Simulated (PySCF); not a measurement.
FS, charge -1, singlet, at a GFN2-xTB geometry (a state made from the parent by changing its charge), with bond 1-2 at 2.4 times its length; CASSCF(2,2)/STO-3G (PySCF).

Input for PySCF:
```python
from pyscf import gto, scf, mcscf
import numpy

mol = gto.Mole()
mol.atom = '''
    F     0.00000000    0.00000000   -3.55973488
    S     0.00000000    0.00000000    0.62818851
'''
mol.basis = 'sto-3g'
mol.charge = -1
mol.verbose = 4
mol.build()

mf = scf.RHF(mol)
mf.kernel()
mc = mcscf.CASSCF(mf, 2, 2)
mc.fix_spin_(ss=0.0)
mc.kernel()
occ = numpy.linalg.eigvalsh(mc.fcisolver.make_rdm1(mc.ci, mc.ncas, mc.nelecas))[::-1]
ss = mc.fcisolver.spin_square(mc.ci, mc.ncas, mc.nelecas)[0]
print('natural occupations', occ.round(4), ' <S^2>', round(ss, 4))
```

Q: Predict the main parts of the log of this PySCF run.

A: 
```
PySCF version 2.14.0

[INPUT] verbose = 4
[INPUT] num. atoms = 2
[INPUT] num. electrons = 26
[INPUT] charge = -1
[INPUT] spin (= nelec alpha-beta = 2S) = 0
[INPUT] symmetry False subgroup None
[INPUT] Mole.unit = angstrom
[INPUT] Symbol           X                Y                Z      unit          X                Y                Z       unit  Magmom
[...]
nuclear repulsion = 18.1955378062635
number of shells = 8
number of NR pGTOs = 42
number of NR cGTOs = 14
basis = sto-3g
ecp = {}

******** <class 'pyscf.scf.hf.RHF'> ********
method = RHF
initial guess = minao
damping factor = 0
level_shift factor = 0
DIIS = <class 'pyscf.scf.diis.CDIIS'>
diis_start_cycle = 1
diis_space = 8
diis_damp = 0
SCF conv_tol = 1e-09
SCF conv_tol_grad = None
SCF max_cycles = 50
direct_scf = True
direct_scf_tol = 1e-13
Set gradient conv threshold to 3.16228e-05
Initial guess from minao.
init E= -489.974768949706

WARN: HOMO -0.232877201211992 == LUMO -0.232877201211988

cycle= 1 E= -490.642879907005  delta_E= -0.668  |g|= 0.0592  |ddm|= 2.03

WARN: HOMO 0.37596557468173 == LUMO 0.376122064116857

cycle= 2 E= -489.773721729131  delta_E= 0.869  |g|= 0.0352  |ddm|= 3.07
[...]
cycle= 3 E= -490.643143793942  delta_E= -0.869  |g|= 0.0209  |ddm|= 3.08

WARN: HOMO 0.375938691000013 == LUMO 0.376107436488869

cycle= 4 E= -489.773721706861  delta_E= 0.869  |g|= 0.0352  |ddm|= 3.08

WARN: HOMO 0.375938255165465 == LUMO 0.376107216436647

cycle= 5 E= -489.773721707447  delta_E= -5.86e-10  |g|= 0.0352  |ddm|= 3.81e-08

WARN: HOMO 0.375938272798081 == LUMO 0.376107225339464

cycle= 6 E= -489.773721707426  delta_E= 2.14e-11  |g|= 0.0352  |ddm|= 1.91e-08

WARN: HOMO 0.375938278163852 == LUMO 0.376107228048675

cycle= 7 E= -489.773721707419  delta_E= 6.42e-12  |g|= 0.0352  |ddm|= 7.38e-07

WARN: HOMO 0.375938280733269 == LUMO 0.376107229346004

cycle= 8 E= -489.773721707416  delta_E= 3.47e-12  |g|= 0.0352  |ddm|= 2.19e-05

WARN: HOMO 0.375938277584165 == LUMO 0.37610722791044

cycle= 9 E= -489.773721703937  delta_E= 3.48e-09  |g|= 0.0352  |ddm|= 0.0022
[...]
cycle= 10 E= -490.643174532486  delta_E= -0.869  |g|= 0.00884  |ddm|= 3.08

WARN: HOMO 0.37594779807603 == LUMO 0.376112114293154

cycle= 11 E= -489.773721699422  delta_E= 0.869  |g|= 0.0352  |ddm|= 3.08
[...]
cycle= 12 E= -490.643178760072  delta_E= -0.869  |g|= 0.0054  |ddm|= 3.08

WARN: HOMO 0.375641026716797 == LUMO 0.375966206173582

cycle= 13 E= -489.773582168214  delta_E= 0.87  |g|= 0.0347  |ddm|= 3.08

[...]
[...]
cycle= 43 E= -490.643189313223  delta_E= -0.875  |g|= 0.00639  |ddm|= 3.08
[...]
cycle= 44 E= -490.643174529128  delta_E= 1.48e-05  |g|= 0.00906  |ddm|= 0.0131
[...]
cycle= 45 E= -490.643186714142  delta_E= -1.22e-05  |g|= 0.00846  |ddm|= 0.0128

WARN: HOMO 0.804939496362354 == LUMO 0.805713009137175

cycle= 46 E= -489.768073182164  delta_E= 0.875  |g|= 0.000391  |ddm|= 3.08
[...]
cycle= 47 E= -490.643180650957  delta_E= -0.875  |g|= 0.00732  |ddm|= 3.08
[...]
cycle= 48 E= -490.643176225101  delta_E= 4.43e-06  |g|= 0.0124  |ddm|= 0.0103
[...]
cycle= 49 E= -490.643180443495  delta_E= -4.22e-06  |g|= 0.011  |ddm|= 0.00591
[...]
cycle= 50 E= -490.643170501341  delta_E= 9.94e-06  |g|= 0.0114  |ddm|= 0.0113
SCF not converged.
SCF energy = -490.643170501341

******** <class 'pyscf.mcscf.mc1step.CASSCF'> ********
CAS (1e+1e, 2o), ncore = 12, nvir = 0
max_cycle_macro = 50
max_cycle_micro = 4
conv_tol = 1e-07
conv_tol_grad = None
orbital rotation max_stepsize = 0.02
orbital rotation threshold for CI restart = 0.01
augmented hessian ah_max_cycle = 30
augmented hessian ah_conv_tol = 1e-12
augmented hessian ah_linear dependence = 1e-14
augmented hessian ah_level shift = 1e-08
augmented hessian ah_start_tol = 2.5
augmented hessian ah_start_cycle = 3
augmented hessian ah_grad_trust_region = 3
kf_trust_region = 3
kf_interval = 4
ci_response_space = 4
ci_grad_trust_region = 3
with_dep4 0
natorb = False
canonicalization = True
sorting_mo_energy = False
ao2mo_level = 2
internal_rotation = False
******** <class 'pyscf.fci.addons.SpinPenaltyFCISolver'> ********
max. cycles = 50
conv_tol = 1e-08
davidson only = True
linear dependence = 1e-12
level shift = 0.001
max iter space = 12
nroots = 1
pspace_size = 400
spin = None
CASCI E = -490.680058891046  S^2 = 0.0000000
Set conv_tol_grad to 0.000316228
macro iter   1 (  3 JK    1 micro), CASSCF E = -490.680293601322  dE = -2.34710277e-04  S^2 = 0.0000000
               |grad[o]|=0.0175  |grad[c]|=0.000235  |ddm|=    0  |maxRot[o]|=0.0179
macro iter   2 (  1 JK    1 micro), CASSCF E = -490.680293601322  dE =  0.00000000e+00  S^2 = 0.0000000
               |grad[o]|=7.62e-06  |grad[c]|=4.19e-07  |ddm|=    0  |maxRot[o]|=    0
1-step CASSCF converged in   2 macro (  4 JK   2 micro) steps
CASSCF canonicalization
Density matrix diagonal elements [0.99999999 1.00000001]
CASSCF energy = -490.680293601322
CASCI E = -490.680293601322  E(CI) = -0.816287007597964  S^2 = 0.0000000
natural occupations [1.0002 0.9998]  <S^2> 0.0
```

The run did not converge; its last values are not results.
